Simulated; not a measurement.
Task: Species: neutral darmstadtium. Configuration: [Rn] 5f14 6d9 7s1 (a chosen configuration; the ground configuration is not known). All-electron calculation, Dirac Kohn-Sham, revPBE, spin-unpolarised, spherical densities, point nucleus; open shells fill j = l - 1/2 first. Program: a radial shooting solver on a logarithmic mesh with Libxc functionals. Some entries of the table are withheld. Estimate them.

orbital,occ.,eigenvalue (eV),<1/r> (bohr^-1)
1s1/2,2,-183492.6,182.8
2s1/2,2,-36952.17,48.51
2p1/2,2,(1),48.11
2p3/2,4,(2),28.13
3s1/2,2,-9834.686,16.96
3p1/2,2,-9308.737,16.76
3p3/2,4,-6939.961,11.43
3d3/2,4,-6198.386,11.33
3d5/2,6,-5786.800,10.53
4s1/2,2,(3),7.187
4p1/2,2,-2526.531,(4)
4p3/2,4,-1856.855,(5)
4d3/2,4,(6),5.061
4d5/2,6,(7),4.773
4f5/2,6,-917.7428,4.556
4f7/2,8,-885.7663,4.448
5s1/2,2,-699.5372,3.298
5p1/2,2,-593.3172,3.170
5p3/2,4,-404.9468,2.470
5d3/2,4,-256.8775,2.264
5d5/2,6,-230.1009,2.145
6s1/2,2,-118.0836,1.439
6p1/2,2,-81.7083,1.314
5f5/2,6,-57.5377,1.750
5f7/2,8,-52.1900,1.704
6p3/2,4,-45.0510,1.008
7s1/2,1,-8.0382,0.4860
6d3/2,4,-7.1094,(8)
6d5/2,5,-4.7183,(9)

Result: 
(1) 2p1/2 eigenvalue (eV): -35761.33
(2) 2p3/2 eigenvalue (eV): -25928.40
(3) 4s1/2 eigenvalue (eV): -2772.054
(4) 4p1/2 <1/r> (bohr^-1): 7.038
(5) 4p3/2 <1/r> (bohr^-1): 5.230
(6) 4d3/2 eigenvalue (eV): -1498.362
(7) 4d5/2 eigenvalue (eV): -1388.785
(8) 6d3/2 <1/r> (bohr^-1): 0.7103
(9) 6d5/2 <1/r> (bohr^-1): 0.6440

The calculation behind this took 0.31 s on one thread (processor not recorded).
